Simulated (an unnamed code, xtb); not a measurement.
GFN2-xTB against PBE0-D3(BJ) for C7H7 (charge +1) (SMILES [CH+]1C=CC=CC=C1), multiplicity 1. Each level is taken at its own relaxed geometries (xtb for GFN2-xTB; the unnamed code for the rest; where no basis is named, def2-TZVP; DFT functionals carry a dispersion term only where D3 is named).

The structure compared is the lowest at PBE0-D3(BJ) among those that both levels reach and that pass the checks made (modes over 15 cm⁻¹, clear bonding, no singlet with degenerate open orbitals and, where defined, T1 under 0.022 for singlets or 0.03 for open shells and <S²> within 0.1 of the pure value). Its geometry at PBE0-D3(BJ):

```xyz
14

C      1.6006     0.0000     0.0000
C      0.9979     1.2514     0.0000
C     -0.3562     1.5605     0.0000
C     -1.4421     0.6945     0.0000
C     -1.4421    -0.6945     0.0000
C     -0.3562    -1.5605     0.0000
C      0.9979    -1.2514     0.0000
H      2.6862     0.0000     0.0000
H      1.6748     2.1002     0.0000
H     -0.5978     2.6189     0.0000
H     -2.4202     1.1655     0.0000
H     -2.4202    -1.1655     0.0000
H     -0.5978    -2.6189     0.0000
H      1.6748    -2.1002     0.0000
```
Charge +1, spin multiplicity 1.

```json
[
 {"quantity": "mean C–C bond (Å)", "GFN2-xTB": "1.391", "PBE0-D3(BJ)": "1.389", "GFN2-xTB − PBE0-D3(BJ)": "+0.002"},
 {"quantity": "mean C–H bond (Å)", "GFN2-xTB": "1.084", "PBE0-D3(BJ)": "1.086", "GFN2-xTB − PBE0-D3(BJ)": "-0.002"},
 {"quantity": "highest mode (cm⁻¹)", "GFN2-xTB": "3071", "PBE0-D3(BJ)": "3210", "GFN2-xTB − PBE0-D3(BJ)": "-139"},
 {"quantity": "harmonic zero-point energy (kcal/mol)", "GFN2-xTB": "71.04", "PBE0-D3(BJ)": "74.83", "GFN2-xTB − PBE0-D3(BJ)": "-3.79"}
]
```

The ab initio and DFT runs are restricted. Only some starts were tried; other isomers or loose complexes may lie lower. Modes are matched by rank, not by symmetry. 

PBE0-D3(BJ) is itself an approximate functional, so these are differences between two approximations. Differences are taken before rounding.
Bonds are judged by distance (1.2 times the sum of covalent radii, 1.32 for bridging hydrogen, 1.5 where pieces are held stiffly; atoms across a flat four-ring of two O, N, S or halogen bridges, and doubly bridged s-block atoms, are not joined).
